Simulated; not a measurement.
`F[CH](F)[GeH3]` + `CCN` → `CC[NH][GeH3]` + difluoromethane at 298.15 K and 1 bar (ligand exchange at a Ge–C bond).

Calculated with an electronic-structure code (gas phase, PBE0-D4/def2-TZVP geometries, no zero-point term in ΔE). CBS: MP2 limit from def2 TZ/QZ plus the TZ coupled-cluster correction, frozen cores. This one scheme is used for every species. For Ge outer-core shells are correlated without core-valence functions, which leaves a few kJ/mol of doubt a bond. Scalar relativity is left out up to krypton. One conformer a species, not always the lowest.

| species | CCSD(T)/CBS energy (Eh) | H − E (kJ/mol) | S (J/(mol·K)) |
| --- | --- | --- | --- |
| `F[CH](F)[GeH3]` | -2316.12324 | 136.1 | 321.4 |
| `CCN` | -135.01652 | 257.8 | 271.6 |
| `CC[NH][GeH3]` | -2212.32878 | 298.1 | 341.1 |
| `FCF` | -238.82660 | 97.1 | 246.5 |

H − E and S are ideal-gas, rigid-rotor, harmonic terms from PBE0-D4/def2-TZVP, for one conformer and one mirror image of each species. 1 Eh = 2625.50 kJ/mol, R = 8.31446 J/(mol·K).

**Question.** By hand: ΔE, ΔH, ΔS and ΔG.

**Answer.** ΔE = (-2212.32878) + (-238.82660) − (-2316.12324) − (-135.01652) = -0.01562 Eh = -41.0 kJ/mol. Δ(H − E) = 298.1 + 97.1 − 136.1 − 257.8 = 1.3, so ΔH = -39.7 kJ/mol. ΔS = 341.1 + 246.5 − 321.4 − 271.6 = -5.4 J/(mol·K). ΔG = -39.7 − 298.15 × (-5.4)/1000 = -38.1 kJ/mol.

**Question.** By hand: the equilibrium constant, and the temperature at which ΔG would vanish if ΔH and ΔS stayed fixed.

**Answer.** log₁₀ K = −ΔG/(RT ln 10) = 6.7. ΔG = 0 at ΔH/ΔS = 7352 K, far beyond where these terms or the molecules hold.

The number of gas molecules stays the same, so ΔS is small and ΔH decides. A doubt of 5 kJ/mol in ΔE shifts log₁₀ K by 0.9 here. Other conformers and mirror images would add mixing entropy, several J/(mol·K) or more a flexible species. These are equilibria of isolated gas molecules and say nothing of rates. Largest T1 diagnostic: 0.012 (customary marks: 0.02 for closed shells, 0.045 for open ones).

Wall times of runs on species here (5 to 13 atoms): PBE0-D4/def2-TZVP relaxation (4 runs), 2.4 to 28 s each on 2 threads, plus one NVIDIA H100 GPU for one of the runs; PBE0-D4/def2-TZVP vibrational analysis (4 runs), 7 s to 2.2 min each on 2 threads, plus one NVIDIA H100 GPU for one of the runs. They ran on AMD EPYC 7R13 or Arm Neoverse V1 (where recorded). Some hosts and some GPUs were shared, and the program was a development build.
